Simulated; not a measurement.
Consider the ligand exchange at a B–O bond: `BOBF` + `FCS` → `FBSCF` + `BO`.

Computed with an electronic-structure code on PBE0-D4/def2-TZVP structures; ΔE is electronic, products minus reactants. CCSD(T)/CBS is the MP2 limit (def2-TZVPP, def2-QZVPP) plus CCSD(T) − MP2 in def2-TZVPP, frozen cores. This one scheme is used for every species. DFT in def2-TZVPP. B3LYP here is the variant with VWN-RPA as its local correlation; programs differ in this. One conformer a species, not always the lowest.

`BOBF`:

```xyz
7

B     0.479   -0.908   -0.680
O    -0.022   -0.453    0.503
B    -0.465    0.817    0.721
F    -0.919    1.100    1.924
H     0.553   -0.169   -1.621
H     0.829   -2.050   -0.724
H    -0.454    1.663   -0.122
```

`FCS`:

```xyz
6

F    -0.959    0.524    1.069
C     0.150   -0.002    0.450
S     0.308    0.507   -1.257
H     0.098   -1.088    0.526
H     1.041    0.367    0.963
H    -0.637   -0.309   -1.750
```

`FBSCF`:

Cartesian coordinates in Å:
```
F -0.148 0.535 -1.798
B 0.982 0.535 -1.111
S 1.030 0.068 0.618
C -0.695 -0.368 0.940
F -0.935 -1.687 0.665
H 1.999 0.868 -1.640
H -0.879 -0.194 2.001
H -1.354 0.245 0.325
```

`BO`:

```xyz
5

B     0.274   -0.284    0.145
O    -0.158    0.939   -0.220
H     1.398   -0.362    0.548
H    -0.450   -1.240    0.063
H    -1.065    0.947   -0.536
```

**Question.** Is it downhill or uphill in electronic energy at CCSD(T)/CBS, and by how much? (Estimate.)

**Answer.** Computed: Uphill: ΔE = +0.46 eV.

**Question.** What do these levels give: LDA (SPW92), PBE0-D4, B3LYP-D4, BHLYP-D4, PBE-QIDH, PBE, PBE0, LC-ωPBE, HF/def2-SVP, MP2/def2-TZVPP, SCS-MP2/def2-TZVPP, CCSD/CBS(def2)? (An estimate is asked.)

**Answer.** The program gave: LDA (SPW92) 0.34, PBE0-D4 0.38, B3LYP-D4 0.46, BHLYP-D4 0.55, PBE-QIDH 0.44, PBE 0.32, PBE0 0.40, LC-ωPBE 0.44, HF/def2-SVP 0.72, MP2/def2-TZVPP 0.44, SCS-MP2/def2-TZVPP 0.49, CCSD/CBS(def2) 0.51 eV.

**Question.** What do rigid-rotor, harmonic-oscillator terms from PBE0-D4/def2-TZVP frequencies (298.15 K, 1 bar) make of the CCSD(T)/CBS value? (An estimate is asked.)

**Answer.** The calculation gave: ΔZPE = +0.06 eV, ΔH = +0.53 eV, ΔS = -5 J/(mol·K), ΔG = +0.54 eV.

Largest T1 diagnostic among the species: 0.014.

From BLYP to BHLYP (50 % exact exchange), in def2-TZVPP and without D4, ΔE moves by +0.14 eV. Leaving LDA and LC-ωPBE aside and taking each functional with its dispersion term where it has one, the values, not all of them listed here, spread over 0.27 eV, from revPBE-D4 to BHLYP-D4.

Wall times of runs on species here (5 to 8 atoms): CCSD(T)/def2-SVP single point (4 runs), 0.3 to 4.9 s each; PBE-D4/def2-TZVPP single point (4 runs), 0.75 to 3.1 s each; PBE0-D4/def2-TZVPP single point (4 runs), 0.65 to 3.8 s each; MP2/def2-QZVPP single point (3 runs), 7 to 23 s each; CCSD(T)/def2-TZVPP single point (4 runs), 2.5 s to 2.3 min each; PBE0-D4/def2-TZVP vibrational analysis (4 runs), 13 s to 2.3 min each. They ran on 2 threads of Arm Neoverse V1 (where recorded). Some hosts were shared with other jobs. The program was a development build.
